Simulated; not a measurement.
Reactions of C₂H₆OSeSi, SMILES `C[SiH2][Se]C=O`.

Isolated molecules relaxed with PBE0-D4/def2-TZVP; ΔE leaves out vibrations. CCSD(T)/CBS is the MP2 limit (def2-TZVPP, def2-QZVPP) plus CCSD(T) − MP2 in def2-TZVPP, frozen cores. This one scheme is used for every species, atoms too. Functionals use def2-TZVPP. B3LYP here is the variant with VWN-RPA as its local correlation; programs differ in this. No spin–orbit coupling; open shells (•) take unrestricted orbitals. Spin–orbit coupling would lower the free atoms: a little for C, O, Si; clearly for Se. For Ge, Se outer-core shells are correlated without core-valence functions, so the limit isn't a true one: a few kJ/mol of doubt a bond, and 10 to 20 or more in all where bonds break to atoms. Scalar relativity is left out up to krypton. Each species was taken in one conformer, which may not be the lowest.

| reaction | PBE0-D4 (kcal/mol) | B3LYP-D4 (kcal/mol) | MP2/CBS(def2) (kcal/mol) | ωB97M-V (kcal/mol) | CCSD(T)/CBS(def2) (kcal/mol) |
| --- | --- | --- | --- | --- | --- |
| `C[SiH2][Se]C=O` → 2 C• + 6 H• + O• + Se• + Si• | 956.4 | 954.7 | 971.3 | 954.5 | 955.9 |
| `C[SiH2][Se]C=O` + `N[SiH3]` → `C[SiH2]N[SiH3]` + `O=C[SeH]` | 2.5 | 0.5 | 2.4 | 0.6 | 1.5 |
| `C[SiH2][Se]C=O` → `O=C[SeH]` + `C[SiH]` | 74.3 | 69.7 | 77.8 | 69.8 | 72.1 |
| `C[SiH2][Se]C=O` + `[NH2][ZnH]` → `C[SiH2][NH][ZnH]` + `O=C[SeH]` | 0.9 | -1.0 | 0.7 | -1.1 | -0.3 |
| `C[SiH2][Se]C=O` + CH₄ → `C[SiH2][Se]C` + `C=O` | 15.4 | 15.4 | 13.8 | 13.2 | 13.0 |
| `C[SiH2][Se]C=O` + GeH₄ → `O=C[Se][GeH3]` + `C[SiH3]` | 0.2 | -0.7 | -0.2 | -0.6 | -0.2 |
| `C[SiH2][Se]C=O` + `O[BH][GeH3]` → `O=C[Se][GeH3]` + `C[SiH2]BO` | 2.8 | 2.3 | 4.1 | 2.8 | 3.5 |
| `C[SiH2][Se]C=O` + H₂ → `O=C[SeH]` + `C[SiH3]` | 11.1 | 10.0 | 14.1 | 10.0 | 11.5 |
| `C[SiH2][Se]C=O` + BH₃ → `B[Se][SiH2]C` + `C=O` | -22.0 | -20.4 | -23.1 | -22.6 | -23.5 |

Largest T1 diagnostic: 0.016, for `[NH2][ZnH]`.

Wall times of runs on species here (2 to 13 atoms): PBE0-D4/def2-TZVPP single point (18 runs), 0.05 to 4.2 s each; B97M-V/def2-TZVPP single point (15 runs), 0.15 to 13 s each; wB97M-V/def2-TZVPP single point (18 runs), 0.15 to 16 s each; PBE0-D4/def2-TZVP relaxation (18 runs), 0.15 to 52 s each; CCSD(T)/def2-TZVPP single point (16 runs), 0.1 s to 7.1 min each; PBE0-D4/def2-TZVP vibrational analysis (15 runs), 0.15 s to 2.9 min each. They ran on 2 to 4 threads of various Arm Neoverse and Intel Xeon processors (where recorded). Some hosts were shared, so the times are rough. The program was a development build.
